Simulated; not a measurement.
Computed with an electronic-structure code on PBE0-D4/def2-TZVP structures; ΔE is electronic, products minus reactants. CBS: MP2 limit from def2 TZ/QZ plus the TZ coupled-cluster correction, frozen cores. DFT in def2-TZVPP. Each species was taken in one conformer, which may not be the lowest.

Reaction (formal exchange of groups at the Al–B bond): `[BH2][AlH][BH]O` + `FCOC(F)F` → `O[BH][AlH][F]` + `BCOC(F)F`

```
          species  BHLYP energy (Eh)
`[BH2][AlH][BH]O`         -370.31915
       `FCOC(F)F`         -452.77287
  `O[BH][AlH][F]`         -444.25710
       `BCOC(F)F`         -378.93988
```

Q: Work out ΔE.

A: ΔE = (-444.25710) + (-378.93988) − (-370.31915) − (-452.77287) = -0.10496 Eh = -65.9 kcal/mol. CCSD(T)/CBS gives -66.5 kcal/mol.

Q: What do rigid-rotor, harmonic-oscillator terms from PBE0-D4/def2-TZVP frequencies (298.15 K, 1 bar) make of the CCSD(T)/CBS value? (Best estimate.)

A: Computed: ΔZPE = -0.1 kcal/mol, ΔH = -66.7 kcal/mol, ΔS = -3 J/(mol·K), ΔG = -66.5 kcal/mol. Modes under 50 cm⁻¹ make the entropy rough.

Largest T1 diagnostic among the species: 0.014.

In def2-TZVPP, CCSD(T) changes the Hartree–Fock value by −0.9 kcal/mol (the triples alone add +0.1 kcal/mol) and MP2 changes it by −5.3 kcal/mol. Leaving LDA and LC-ωPBE aside and taking each functional with its dispersion term where it has one, the values, not all of them listed here, spread over 5.3 kcal/mol, from B2PLYP to revPBE-D4. LDA lies −1.0 kcal/mol from PBE without D4.

Wall times of runs on species here (7 to 11 atoms): revPBE-D4/def2-TZVPP single point (4 runs), 1.2 to 2.4 s each; LC-wPBE/def2-TZVPP single point (4 runs), 1.5 to 5.5 s each; PBE0-D4/def2-TZVP relaxation (4 runs), 13 s to 2 min each; PBE0-D4/def2-TZVP vibrational analysis (4 runs), 65 s to 2.1 min each. They ran on 2 to 4 threads of various Arm Neoverse and Intel Xeon processors. The hosts were shared, so the times are rough. The program was a development build.
